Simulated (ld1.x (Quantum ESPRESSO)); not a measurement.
**lanthanum PAW: all-electron and pseudo phase curves**

```json
{
  "Element": "lanthanum (La)",
  "Generator": "ld1.x (Quantum ESPRESSO) 7.5",
  "Type": "PAW",
  "Functional": "revPBE",
  "Relativity": "scalar-relativistic",
  "Frozen core": "[Kr] 4d10 5s2",
  "Valence charge": "9",
  "Reference configuration": "4f0 5p6 5d0 6s0 6p0 (charge +3)",
  "Partial waves": "6s (bound, empty): rcut 2.00, rcutus 2.70 bohr; 6s channel at 3.3 Ry: rcut 2.00, rcutus 2.70 bohr; 5p (bound): rcut 2.30, rcutus 2.95 bohr; 6p (bound, empty): rcut 2.30, rcutus 2.95 bohr; 5d (bound, empty): rcut 2.15, rcutus 2.85 bohr; 5d channel at -0.95 Ry: rcut 2.15, rcutus 2.85 bohr; 4f (bound, empty): rcut 1.75, rcutus 2.05 bohr; 4f channel at -0.85 Ry: rcut 1.75, rcutus 2.05 bohr",
  "Local potential": "all-electron potential smoothed inside 1.95 bohr (lloc = -2)",
  "Core correction": "Bessel-smoothed model core, default radius (core density twice the valence density)",
  "Augmentation charge": "BESSEL, radius 1.85 bohr"
}
```

The phase is arctan(r·u′/u) with u = r·R(r), unwrapped; energies in Ry, scanned from -5 to 5 Ry. A pole is an energy at which the radial function vanishes at the test radius. The pseudo phase is shifted by a multiple of π to meet the all-electron one at the reference energy, and phase errors are pseudo minus all-electron; the curves can meet again beyond the range given. Levels narrower than the energy grid can be missing from the lists of poles.

Q: For each channel, where are the poles, and over which energies does the pseudopotential scatter like the atom?

A:

```csv
channel,radius (bohr),reference energy (Ry),"poles, all-electron","poles, pseudo",unbroken range about the reference energy with phases within 0.05 rad,phase error 1 Ry above the reference energy (rad)
s,3.20,-1.49,"-4.48, 0.69",0.67,above -4.3,-0.003
p,3.20,-1.17,"-3.15, 1.79","-3.15, 2.17",below 2.9,+0.019
d,3.20,-1.71,"-1.20, 3.74","-1.20, 3.92",the whole range,-0.000
f,3.20,-2.00,"-1.97, 1.24","-1.97, 1.25",below 2.9,+0.000
```

Note: ghost state, extra bound levels that the all-electron valence spectrum of the same l lacks: s at -70.9 eV. A true bound ghost makes a file unfit for plane-wave use.

Phases in the d channel:

```json
{"E (Ry)": "-5.00", "all-electron": "1.398", "pseudo": "1.398"}
{"E (Ry)": "-4.74", "all-electron": "1.390", "pseudo": "1.390"}
{"E (Ry)": "-4.48", "all-electron": "1.381", "pseudo": "1.381"}
{"E (Ry)": "-4.22", "all-electron": "1.371", "pseudo": "1.371"}
{"E (Ry)": "-3.96", "all-electron": "1.358", "pseudo": "1.358"}
{"E (Ry)": "-3.70", "all-electron": "1.343", "pseudo": "1.343"}
{"E (Ry)": "-3.44", "all-electron": "1.323", "pseudo": "1.323"}
{"E (Ry)": "-3.18", "all-electron": "1.298", "pseudo": "1.298"}
{"E (Ry)": "-2.92", "all-electron": "1.261", "pseudo": "1.261"}
{"E (Ry)": "-2.66", "all-electron": "1.202", "pseudo": "1.202"}
{"E (Ry)": "-2.40", "all-electron": "1.092", "pseudo": "1.092"}
{"E (Ry)": "-2.14", "all-electron": "0.802", "pseudo": "0.802"}
{"E (Ry)": "-1.88", "all-electron": "-0.330", "pseudo": "-0.330"}
{"E (Ry)": "-1.62", "all-electron": "-1.256", "pseudo": "-1.256"}
{"E (Ry)": "-1.36", "all-electron": "-1.497", "pseudo": "-1.497"}
{"E (Ry)": "-1.10", "all-electron": "-1.603", "pseudo": "-1.603"}
{"E (Ry)": "-0.84", "all-electron": "-1.672", "pseudo": "-1.672"}
{"E (Ry)": "-0.58", "all-electron": "-1.728", "pseudo": "-1.728"}
{"E (Ry)": "-0.32", "all-electron": "-1.785", "pseudo": "-1.785"}
{"E (Ry)": "-0.06", "all-electron": "-1.853", "pseudo": "-1.853"}
{"E (Ry)": "0.20", "all-electron": "-1.948", "pseudo": "-1.948"}
{"E (Ry)": "0.46", "all-electron": "-2.107", "pseudo": "-2.105"}
{"E (Ry)": "0.72", "all-electron": "-2.428", "pseudo": "-2.421"}
{"E (Ry)": "0.98", "all-electron": "-3.118", "pseudo": "-3.095"}
{"E (Ry)": "1.24", "all-electron": "-3.865", "pseudo": "-3.842"}
{"E (Ry)": "1.50", "all-electron": "-4.228", "pseudo": "-4.213"}
{"E (Ry)": "1.76", "all-electron": "-4.399", "pseudo": "-4.387"}
{"E (Ry)": "2.02", "all-electron": "-4.494", "pseudo": "-4.485"}
{"E (Ry)": "2.28", "all-electron": "-4.556", "pseudo": "-4.547"}
{"E (Ry)": "2.54", "all-electron": "-4.600", "pseudo": "-4.591"}
{"E (Ry)": "2.80", "all-electron": "-4.633", "pseudo": "-4.624"}
{"E (Ry)": "3.06", "all-electron": "-4.659", "pseudo": "-4.650"}
{"E (Ry)": "3.32", "all-electron": "-4.682", "pseudo": "-4.672"}
{"E (Ry)": "3.58", "all-electron": "-4.701", "pseudo": "-4.691"}
{"E (Ry)": "3.84", "all-electron": "-4.719", "pseudo": "-4.707"}
{"E (Ry)": "4.10", "all-electron": "-4.736", "pseudo": "-4.723"}
{"E (Ry)": "4.36", "all-electron": "-4.753", "pseudo": "-4.737"}
{"E (Ry)": "4.62", "all-electron": "-4.770", "pseudo": "-4.751"}
{"E (Ry)": "4.88", "all-electron": "-4.788", "pseudo": "-4.766"}
```

Run time: the run behind this took 6.3 s of wall time on one thread (processor not recorded).
